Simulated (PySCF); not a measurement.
**AsAt and its ions**

PBE0; PySCF, scalar-relativistic core potentials, basis sets As def2-SVP, At def2-SVP with ECP60. Neutral (UKS): triplet (π ↑↑), Re = 2.597 Å, ωe = 229 cm⁻¹, De = 2.16 eV, HOMO -6.41 eV, LUMO -2.92 eV.

AsAt⁺ (UKS): doublet (π ↑), Re = 2.474 Å, ωe = 278 cm⁻¹. The energies at the minima are -2497.81502 hartree for AsAt and -2497.50173 for AsAt⁺.

Problem. Work out the adiabatic ionisation energy, without and with harmonic zero-point energies (1 hartree = 27.2114 eV, 1 eV = 8065.5 cm⁻¹), and the change of the bond length.

Solution. At PBE0: 0.31329 hartree = 8.525 eV between the minima; the zero-point term (278.0 − 229.0)/2 cm⁻¹ = +0.003 eV makes it 8.528 eV. Re changes by -12.3 pm against the neutral. The electron leaves a π orbital, and the shorter bond of the ion fits an antibonding orbital, or a change in how ionic the bond is.

These are scalar-relativistic numbers at best; spin–orbit coupling would shift them, the dissociation energy most. States were picked by a PBE0 search and need not be the measured ground states.
